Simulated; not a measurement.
Lr, 103 electrons, occupied as [Rn] 5f14 7s2 7p1 (the NIST ground configuration). Method: Dirac Kohn-Sham, PBE, spin-unpolarised, spherical densities, point nucleus; open shells fill j = l - 1/2 first; computed with a radial shooting solver on a logarithmic mesh with Libxc functionals.

Unscreened Slater integrals over Kohn-Sham orbitals (hartree). Large and small components are both included. Empty in this configuration: 7p3/2.

integral             value
F0(7p1/2,7p1/2)    0.20171
F0(7p1/2,7s1/2)    0.22720
G1(7p1/2,7s1/2)    0.14062
F0(7p1/2,5f7/2)    0.26357
G4(7p1/2,5f7/2)  0.0075653
F0(7p1/2,5f5/2)    0.26399
G2(7p1/2,5f5/2)  0.0080678
F0(7p1/2,7p3/2)    0.17647
G2(7p1/2,7p3/2)   0.084985
F0(7s1/2,7s1/2)    0.26843
F0(7s1/2,5f7/2)    0.34338
G3(7s1/2,5f7/2)   0.016268
F0(7s1/2,5f5/2)    0.34422
G3(7s1/2,5f5/2)   0.015089
F0(7s1/2,7p3/2)    0.19140
G1(7s1/2,7p3/2)   0.082095
F0(5f7/2,5f7/2)    0.90418
F2(5f7/2,5f7/2)    0.44556
F4(5f7/2,5f7/2)    0.29063
F6(5f7/2,5f7/2)    0.21342
F0(5f7/2,5f5/2)    0.91926
F2(5f7/2,5f5/2)    0.45359
F4(5f7/2,5f5/2)    0.29614
G2(5f7/2,5f5/2)    0.45267
G4(5f7/2,5f5/2)    0.29566
G6(5f7/2,5f5/2)    0.21725
F0(5f7/2,7p3/2)    0.21129
F2(5f7/2,7p3/2)   0.022324
G2(5f7/2,7p3/2)  0.0053522
G4(5f7/2,7p3/2)  0.0046763
F0(5f5/2,5f5/2)    0.93505
F2(5f5/2,5f5/2)    0.46247
F4(5f5/2,5f5/2)    0.30235
F0(5f5/2,7p3/2)    0.21155
F2(5f5/2,7p3/2)   0.021401
G2(5f5/2,7p3/2)  0.0050977
G4(5f5/2,7p3/2)  0.0044532
F0(7p3/2,7p3/2)    0.15977
F2(7p3/2,7p3/2)   0.084436

The run behind this needed 0.33 s of wall time on one thread (processor not recorded).
